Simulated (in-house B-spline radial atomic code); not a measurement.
## RPA and G0W0 on PBE: Fr4+

Configuration [Xe] 4f14 5d10 6s2 6p3, highest spin, mean-field start PBE. Computed with an all-electron radial atomic-structure program (B-spline basis): all electrons, scalar-relativistic (spin-free one-electron X2C), finite nucleus, each spin shell either full or empty, empty states to l = 9 with an (l + 1/2)⁻⁴ tail; G0W0 by contour deformation at full frequency.

Without the two-electron picture change, the correlation of inner shells comes somewhat too large for so heavy an element.

Spin-orbit coupling, left out, splits p levels strongly here.

Command:
```bash
python run_gw.py task.json out
```
Settings (radii: box in bohr, nucleus in fm):
```
Z                        87
electrons                83
configuration            [Xe] 4f14 5d10 6s2 6p3
hamiltonian              x2c
method                   pbe,pbe
lmax                     9
rms_radius               5.6951
spin_polarised           True
box_radius               11.96
intervals                67
```

Cost of the run: 16 s on 1 thread of Arm Neoverse N1, on a shared host.

Energies (hartree):

| term | value |
| --- | --- |
| mean-field total | -24261.86327 |
| Hartree-Fock functional on these orbitals | -24255.06495 |
| direct second order | -8.5427 |
| second-order exchange | 2.1108 |
| SOSEX correction | 1.9961 |

Task: What is the RPA correlation energy, and what remains with SOSEX?

Result: RPA gives -7.5519 hartree (-2.48 eV per electron); RPA + SOSEX gives -5.5558, and the second-order doubles -6.4319 hartree (no singles). SOSEX takes back 26 % of the RPA value.

Quasi-particle levels (eV):

```json
{"level": "6p up", "occupied": "yes", "mean field": "-48.60", "Σx - vxc": "-5.21", "Σc": "?", "QP weight": "?", "G0W0": "?"}
{"level": "6s down", "occupied": "yes", "mean field": "-64.30", "Σx - vxc": "-3.18", "Σc": "-2.69", "QP weight": "0.948", "G0W0": "-70.18"}
{"level": "5d down", "occupied": "yes", "mean field": "-97.10", "Σx - vxc": "-10.89", "Σc": "1.10", "QP weight": "0.890", "G0W0": "-106.89"}
{"level": "6p down", "occupied": "no", "mean field": "-45.83", "Σx - vxc": "7.02", "Σc": "-2.72", "QP weight": "0.944", "G0W0": "-41.53"}
```

G0W0 = mean field + (Σx - vxc) + Σc, with Σc (partial-wave tail included) taken at the quasi-particle energy. Only the outer levels were computed. Levels of low weight are left out.

Task: Where does G0W0 put 6p up?

Result: At -54.50 eV, with Σc = -0.69 eV and a quasi-particle weight of 0.945. The tabulated removal energy is 50 ± 1.9 eV (NIST, tabulated theory); the calculation leaves out spin-orbit coupling, Breit and QED terms, and what these don't explain is the method's own error.
